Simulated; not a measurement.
Reactions of `N[SiH2]O[SiH2]N`.

Calculated with an electronic-structure code (gas phase, PBE0-D4/def2-TZVP geometries, no zero-point term in ΔE). CCSD(T)/CBS is the MP2 limit (def2-TZVPP, def2-QZVPP) plus CCSD(T) − MP2 in def2-TZVPP, frozen cores. This one scheme is used for every species. DFT in def2-TZVPP. No spin–orbit coupling; open shells (•) take unrestricted orbitals. For Se outer-core shells are correlated without core-valence functions, which leaves a few kJ/mol of doubt a bond. Scalar relativity is left out up to krypton. One conformer a species, not always the lowest.

```tsv
reaction	HF/CBS(def2) (kcal/mol)	MP2/CBS(def2) (kcal/mol)	CCSD/CBS(def2) (kcal/mol)	r2SCAN-D4 (kcal/mol)
`N[SiH2]O[SiH2]N` → `N[SiH2][O]`• + `N[SiH2]`•	107.8	148.6	137.4	127.8
`N[SiH2]O[SiH2]N` + `CC=O` → `N[SiH2]C=O` + `CO[SiH2]N`	58.7	57.0	55.5	54.5
`N[SiH2]O[SiH2]N` + `COC=O` → `N[SiH2]OC=O` + `CO[SiH2]N`	10.5	9.4	9.4	9.5
`N[SiH2]O[SiH2]N` + `[OH]`• → `N[SiH]O[SiH2]N`• + H₂O	-6.3	-32.4	-24.6	-27.4
`N[SiH2]O[SiH2]N` → `N[Si](N)(O)[SiH3]`	33.7	27.1	26.4	23.3
`N[SiH2]O[SiH2]N` + `BC[SiH3]` → `B[SiH2]N` + `N[SiH2]OC[SiH3]`	70.2	72.7	69.1	68.4
`N[SiH2]O[SiH2]N` + `O=CB(F)F` → `N[SiH2]B(F)F` + `N[SiH2]OC=O`	29.6	27.2	27.3	21.7
`N[SiH2]O[SiH2]N` + `CCO[SiH2]C` → `CCO[SiH2]N` + `C[SiH2]O[SiH2]N`	-0.6	-1.1	-0.9	-1.0
`N[SiH2]O[SiH2]N` + `P[SiH2][SeH]` → `N[SiH2][SiH2][SeH]` + `N[SiH2]OP`	39.6	39.9	38.4	37.8
`N[SiH2]O[SiH2]N` → `N[SiH2]N[SiH2]O`	16.2	12.3	12.9	12.6
```

(1) Give the CCSD(T)/CBS values in the same order. (An estimate is asked.)

Largest T1 diagnostic: 0.018, for `N[SiH2][O]`•.

Answers

(1) The calculation gave: 139.1, 54.9, 9.3, -26.6, 25.3, 68.9, 26.2, -1.0, 38.1, 12.4 kcal/mol.

Wall-clock times of runs on species here (2 to 15 atoms): PBE0-D4/def2-TZVPP single point (24 runs), 0.2 to 9.5 s each on 2 to 4 threads, plus one NVIDIA H100 GPU for 3 of the runs; PBE0-D4/def2-TZVP vibrational analysis (13 runs), 0.8 s to 3.1 min each on 2 to 4 threads. They ran on various AMD EPYC, Arm Neoverse and Intel Xeon processors (where recorded). Some hosts and some GPUs were shared with other jobs. The program was a development build.
